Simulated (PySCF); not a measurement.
Intended: BaF₂ (SMILES [F][Ba][F]), singlet, geometry from GFN2-xTB (such geometries of metal compounds can be far from the true shape) (core potentials on Ba), CASSCF(6,5)/def2-SVP (PySCF).

PySCF was given this input:
```python
from pyscf import gto, scf, mcscf
import numpy

mol = gto.M(
    atom='''
Ba    0.324633    0.045788   -0.051047
F    -1.347471    1.059153   -0.909696
F    -0.672468   -1.344058    1.227324
''',
    basis='def2-svp',
    ecp={'Ba': 'def2-svp'},
    charge=0,
    spin=0,
    verbose=4,
)

mf = scf.RHF(mol)
mf.kernel()
mc = mcscf.CASSCF(mf, 5, 7)
mc.fix_spin_(ss=0.0)
mc.kernel()
occ = numpy.linalg.eigvalsh(mc.fcisolver.make_rdm1(mc.ci, mc.ncas, mc.nelecas))[::-1]
ss = mc.fcisolver.spin_square(mc.ci, mc.ncas, mc.nelecas)[0]
print('natural occupations', occ.round(4), ' <S^2>', round(ss, 4))
```

Output, abridged:

```
******** <class 'pyscf.scf.hf.RHF'> ********
method = RHF
initial guess = minao
damping factor = 0
level_shift factor = 0
DIIS = <class 'pyscf.scf.diis.CDIIS'>
diis_start_cycle = 1
diis_space = 8
diis_damp = 0
SCF conv_tol = 1e-09
SCF conv_tol_grad = None
SCF max_cycles = 50
direct_scf = True
direct_scf_tol = 1e-13
Set gradient conv threshold to 3.16228e-05
Initial guess from minao.
init E= -213.316467352087
  HOMO = -0.769784244942289  LUMO = -0.241139389470604  gap/eV = 14.38516
cycle= 1 E= -223.755502623601  delta_E= -10.4  |g|= 0.962  |ddm|= 2.24
  HOMO = -0.297674365606412  LUMO = -0.0185499918873546  gap/eV = 7.59536
cycle= 2 E= -223.836755640084  delta_E= -0.0813  |g|= 0.697  |ddm|= 1.05
  HOMO = -0.461987197083809  LUMO = -0.00616563363452372  gap/eV = 12.40354
cycle= 3 E= -223.915849845531  delta_E= -0.0791  |g|= 0.032  |ddm|= 0.44
  HOMO = -0.465092264694093  LUMO = -0.00474517265975294  gap/eV = 12.52668
cycle= 4 E= -223.916110352006  delta_E= -0.000261  |g|= 0.00444  |ddm|= 0.0349
  HOMO = -0.464930269702346  LUMO = -0.00475909113835371  gap/eV = 12.52190
cycle= 5 E= -223.916123570387  delta_E= -1.32e-05  |g|= 0.00121  |ddm|= 0.0103
  HOMO = -0.465063994296332  LUMO = -0.00467946792591434  gap/eV = 12.52770
cycle= 6 E= -223.916124829645  delta_E= -1.26e-06  |g|= 0.000236  |ddm|= 0.0037
  HOMO = -0.46502129128717  LUMO = -0.00468978615369053  gap/eV = 12.52626
cycle= 7 E= -223.916124881111  delta_E= -5.15e-08  |g|= 4.63e-05  |ddm|= 0.000718
  HOMO = -0.465016908415878  LUMO = -0.00468990159565763  gap/eV = 12.52614
cycle= 8 E= -223.916124882622  delta_E= -1.51e-09  |g|= 8.38e-06  |ddm|= 0.000101
  HOMO = -0.465015898715214  LUMO = -0.00468998408679511  gap/eV = 12.52611
cycle= 9 E= -223.916124882663  delta_E= -4.09e-11  |g|= 1.37e-06  |ddm|= 1.69e-05
  HOMO = -0.465015714690658  LUMO = -0.00468993355442038  gap/eV = 12.52610
Extra cycle  E= -223.916124882663  delta_E= -6.82e-13  |g|= 5.08e-07  |ddm|= 2.79e-06
converged SCF energy = -223.916124882663
Traceback (most recent call last):
  File "input.py", line 21, in <module>
    mc.kernel()
  File "site-packages/pyscf/mcscf/mc1step.py", line 870, in kernel
  File "site-packages/pyscf/mcscf/casci.py", line 875, in check_sanity
  File "site-packages/pyscf/mcscf/casci.py", line 825, in ncore
AssertionError
```

Question: Diagnose this run.

Answer: The active electrons leave an odd number for the core. The run stops with an error: `AssertionError`. Mend: 6 active electrons.
```diff
 mf.kernel()
-mc = mcscf.CASSCF(mf, 5, 7)
+mc = mcscf.CASSCF(mf, 5, 6)
 mc.fix_spin_(ss=0.0)
```
The mended run meets the convergence test after one macro iteration, at -223.91613 Eh. That is essentially the RHF solution (-223.91612 Eh; natural occupations 2, 2, 2, 0, 0): the default active orbitals recover almost no correlation, and a proper CASSCF minimum needs better starting orbitals.
